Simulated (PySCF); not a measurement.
## Simulated absorption spectrum

(OMe)1Al(OSiH2)2O, CH7AlO4Si2.
Cartesian coordinates in Å at the PBE0-D3(BJ)/def2-SVP level; atoms count from 1:
```
atom  x, y, z in Å
Al1    0.0593    0.4437    0.2418
O2     0.2437    1.9061    0.9772
C3     0.4148    3.1543    1.5311
O4     0.5556    0.0952   -1.3551
Si5    0.4032   -1.3279   -2.1877
O6    -0.3337   -2.4380   -1.1891
Si7   -0.9041   -2.4208    0.3750
O8    -0.6613   -0.9070    1.0002
H9     1.3493    3.2038    2.1170
H10   -0.4174    3.4048    2.2124
H11    0.4654    3.9370    0.7539
H12    1.7478   -1.8395   -2.5685
H13   -0.4488   -1.1239   -3.3906
H14   -0.1485   -3.4268    1.1703
H15   -2.3579   -2.7373    0.3562
```

The calculation used PySCF, TDDFT CAM-B3LYP/def2-SVPD, vertical, gas phase, core orbitals frozen in the response.

Broadening: Gaussians 0.5 eV wide at half height, area fixed by f = 4.319×10⁻⁹ ∫ε dν̃. The width is an assumption, not a result. The curve ends short of the highest state used, and states not computed would add to its high-energy end.

```
E (eV)  ε (L mol⁻¹ cm⁻¹)
  5.90                 1
  5.94                 1
  5.97                 2
  6.01                 3
  6.04                 5
  6.08                 8
  6.12                13
  6.15                18
  6.19                28
  6.23                42
  6.26                55
  6.30                76
  6.34               103
  6.37               126
  6.41               159
  6.44               186
  6.48               221
  6.52               255
  6.55               277
  6.59               300
  6.63               315
  6.66               319
  6.70               316
  6.74               304
  6.77               290
  6.81               267
  6.85               242
  6.88               224
  6.92               204
  6.95               195
  6.99               193
  7.03               207
  7.06               233
  7.10               291
  7.14               384
  7.17               480
  7.21               649
  7.25               868
  7.28              1066
  7.32              1373
  7.35              1631
  7.39              2003
  7.43              2391
  7.46              2681
  7.50              3050
  7.54              3384
  7.57              3604
  7.61              3854
  7.65              4059
  7.68              4193
  7.72              4368
  7.75              4518
  7.79              4780
  7.83              5157
  7.86              5546
  7.90              6244
```

Q: Where are the band maxima, and which computed states make them?

A: 186 nm (6.67 eV), ε about 320, made up of S1 (56%) and S2 (41%) (ε in L mol⁻¹ cm⁻¹; maxima over ε = 5, shares over 10%). At its high-energy end, 7.90 eV, the curve is still rising (ε about 6200, from S5, S8 and S12). The states used: S1 6.65 eV (f 0.0033); S2 6.67 eV (f 0.0024); S3 6.99 eV (f 0.0000); S4 7.06 eV (f 0.0009); S5 7.58 eV (f 0.045); S6 7.66 eV (f 0.0086); S7 7.83 eV (f 0.0015); S8 7.86 eV (f 0.030); S9 8.12 eV (f 0.0000); S10 8.21 eV (f 0.018); S11 8.23 eV (f 0.034); S12 8.25 eV (f 0.165); S13 8.39 eV (f 0.047); S14 8.46 eV (f 0.0001); S15 8.50 eV (f 0.194).

Q: On this curve, what absorbance would a 10⁻³ mol/L sample give at 193 nm over a 1 cm path?

A: 193 nm is 6.424 eV, where ε is about 170 L mol⁻¹ cm⁻¹, so A = ε c l ≈ 0.17 (Beer–Lambert, with the gas-phase spectrum and the assumed width).

Q: What would ε be at 6.67 eV, the highest of these maxima, with half the width (0.25 eV)?

A: About 614 L mol⁻¹ cm⁻¹ against 319, a factor of about 1.9; a lone state at its own centre would give exactly 2.

Q: Coming from long wavelengths, where does ε first pass 100 L mol⁻¹ cm⁻¹?

A: At about 196 nm (6.34 eV), 0.31 eV below S1.

One conformer stands for the species.

The TDDFT CAM-B3LYP/def2-SVPD run behind this (15 atoms in its input) took 2.9 min (wall time) on one thread of Intel Xeon at 2.7 GHz, with a peak memory of 1.1 GiB. The host was shared with other jobs, which can slow a run.
